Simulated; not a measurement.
HGe, charge +1, singlet, geometry from GFN2-xTB (a state made from the parent by changing its charge); B3LYP/cc-pVDZ.

Input for the program:
Input:
```yaml
crystal:
  periodic: [false, false, false]
  atoms:
    - {symbol: Ge, position_ang: [-0.00000000, -0.00000000, -0.04941072]}
    - {symbol: H, position_ang: [0.00000000, 0.00000000, 1.58114315]}
basis:
  gaussian:
    orbitals: cc-pVDZ
hamiltonian:
  xc: b3lyp
total_charge: 1
```

The log (banner, timings and long lists left out):

```
Functional definition: B3LYP
373 factors; integrals over basis functions are off by at most 1.1e-3 eV
mean field evaluation 1: about -56524.5443 eV, gradient 1.1e1 eV
mean field evaluation 2: about -56524.9236 eV, gradient 6.4e0 eV
mean field evaluation 4: about -56525.1507 eV, gradient 1.5e-1 eV
mean field evaluation 8: about -56525.1486 eV, gradient 6.1e-5 eV
mean field -56525.14859901 eV, -2077.2608968917 hartree, gradient 1.1e-5 eV, S^2 0.000000; 0 other end points of the search recorded, 0 dependent functions left out
reference -56525.14876432 eV, -2077.2609029668 hartree; 16, 16 occupied and 16, 16 virtual orbitals, 373 factors
Total energy: -56525.14876432 eV, -2077.2609029668 hartree
```
